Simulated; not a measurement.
Results of a calculation; reference values are marked as such.
Species: Kr. Configuration: [Kr] (the NIST ground configuration). Code: a radial shooting solver on a logarithmic mesh with Libxc functionals. Model: scalar-relativistic Kohn-Sham, BLYP, spin-polarised, spherical densities, finite nucleus; Fermi nuclear charge, rms radius 4.1884 fm.

Radial electron density D(r) = 4 pi r^2 rho(r):

r (bohr),D(r) (e/bohr)
0.003118,3.739
0.003572,4.704
0.004092,5.891
0.004651,7.244
0.005329,8.969
0.006105,11.03
0.006994,13.45
0.008013,16.25
0.00918,19.42
0.01043,22.73
0.01195,26.50
0.0137,30.43
0.01569,34.33
0.01798,37.97
0.0206,41.08
0.02341,43.27
0.02682,44.58
0.03073,44.70
0.0352,43.67
0.04033,41.77
0.04584,39.65
0.05251,37.74
0.06016,36.96
0.06893,37.92
0.07897,40.79
0.09048,45.09
0.1028,49.41
0.1178,52.78
0.135,53.47
0.1546,50.71
0.1772,45.02
0.203,38.14
0.2307,32.71
0.2643,29.93
0.3028,30.71
0.3469,33.78
0.3975,36.63
0.4517,36.97
0.5175,33.83
0.5929,27.72
0.6793,20.45
0.7783,13.97
0.8917,9.457
1.013,7.153
1.161,6.178
1.33,5.856
1.524,5.488
1.746,4.774
2,3.767
2.274,2.744
2.605,1.774
2.984,1.036
3.419,0.5442
3.917,0.2556
4.488,0.1058
5.1,0.04034
5.843,0.01231
6.695,0.003120

D(r) has 3 maxima, at r = 0.0291, 0.130, 0.431 bohr, and minima at 0.0602, 0.273 bohr, inside which lie 2.07, 11.00 electrons.

Timing: the calculation behind this took 3.8 s of wall time on one thread (processor not recorded).
